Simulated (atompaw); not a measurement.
# Varying the PAW (atompaw) potential for californium (Cf)

Base potential:

atompaw 4.2.0.5 input, output lines left out:

```
Cf 98
GGA-PBE scalarrelativistic loggrid 2001 logderivrange -6 5 276
7 7 6 5 0 0
7 1 0
6 2 0
5 3 10
0 0 0
c
c
c
c
c
v
v
c
c
c
c
v
v
c
c
c
v
c
v
3
2.90 2.45 2.60 2.85
n
n
y
2.25
n
y
0.05
n
custom rrkj vanderbiltortho sinc
bessel
1.95
2.90
2.55
2.90
2.90
2.90
1.15
1.15
```

All-electron outer shells of the reference configuration (PBE, scalar-relativistic, ld1.x):

```json
{"shell": "5p", "level (eV)": "-262.20", "outermost node (bohr)": "0.37", "outermost maximum (bohr)": "0.63"}
{"shell": "5d", "level (eV)": "-126.44", "outermost node (bohr)": "0.39", "outermost maximum (bohr)": "0.71"}
{"shell": "6s", "level (eV)": "-56.30", "outermost node (bohr)": "0.69", "outermost maximum (bohr)": "1.18"}
{"shell": "6p", "level (eV)": "-24.14", "outermost node (bohr)": "0.79", "outermost maximum (bohr)": "1.44"}
{"shell": "5f", "level (eV)": "-4.06", "outermost node (bohr)": "0.38", "outermost maximum (bohr)": "0.87"}
{"shell": "7s", "level (eV)": "-3.97", "outermost node (bohr)": "1.56", "outermost maximum (bohr)": "3.29"}
{"shell": "7p", "level (eV)": "-0.87", "outermost node (bohr)": "2.05", "outermost maximum (bohr)": "5.09"}
{"shell": "6d", "level (eV)": "-0.76", "outermost node (bohr)": "0.95", "outermost maximum (bohr)": "2.44"}
```

Cutoffs, loose and tight: the cutoffs (Ry, on a coarse ladder) from which the occupation-weighted sum of valence levels, in a spherical-Bessel basis at the reference potential, stays within 10 and 1 mRy of its value at 400 Ry. They see the waves, projectors and local potential, not the compensation charge or the core. A dash means not determined.

```csv
change,outcome,"cutoff, loose","cutoff, tight",bound ghosts
base,generated,160 Ry,230 Ry,none
"augmentation sinc compensation charge, radius 1.22 bohr; PAW radius 2.90 bohr; waves and projectors: custom rrkj vanderbiltortho",generated,160 Ry,230 Ry,none
wave 7p (bound): rc 2.90 bohr becomes 7p (bound): rc 2.88 bohr,generated,160 Ry,230 Ry,none
"all radii scaled by about 1.19 (s 2.32, p 3.02, d 3.44, f 1.36 bohr); local potential bessel scheme, radius 3.08 bohr; augmentation sinc compensation charge, radius 2.90 bohr; PAW radius 3.44 bohr; waves and projectors: custom rrkj vanderbiltortho; core correction smooth core density matched at 3.38 bohr",generated,100 Ry,160 Ry,none
functional LDA (PW92),generated,160 Ry,230 Ry,none
"local potential bessel scheme, radius 1.48 bohr",failed: atompaw: The overlap operator has at least one negative eigenvalue!,–,–,–
wave 5f (bound): rc 1.15 bohr becomes 5f (bound): rc 2.00 bohr,failed: atompaw: The overlap operator has at least one negative eigenvalue!,–,–,–
wave 6d channel at 2.25 Ry: rc 2.90 bohr becomes 6d channel at 1.44 Ry: rc 2.90 bohr,generated,160 Ry,230 Ry,none
core correction smooth core density matched at 2.48 bohr,generated,160 Ry,230 Ry,none
"local potential ultrasoft scheme with l = 4 at -0.5 Ry, radius 2.60 bohr",failed: atompaw: The overlap operator has at least one negative eigenvalue!,–,–,–
"augmentation sinc compensation charge, radius 2.45 bohr; PAW radius 2.90 bohr; waves and projectors: custom polynom vanderbiltortho",generated,160 Ry,230 Ry,none
```

Question: What comes out with this change to the base: waves 6s (bound); 7s (bound); 6p (bound); 7p (bound); 6d (bound); 6d channel at 2.25 Ry; 5f (bound); 5f channel at 0.05 Ry; augmentation sinc compensation charge, radius 2.45 bohr; PAW radius 2.90 bohr; waves and projectors: bloechl?

Answer: outcome: generated; cutoff, loose: 35 Ry; cutoff, tight: 45 Ry; bound ghosts: none.

Cost: 12 timed runs behind this (3 unconverged or failed) lasted 13 to 15 s of wall time each (median 14 s), on one thread (processor not recorded).
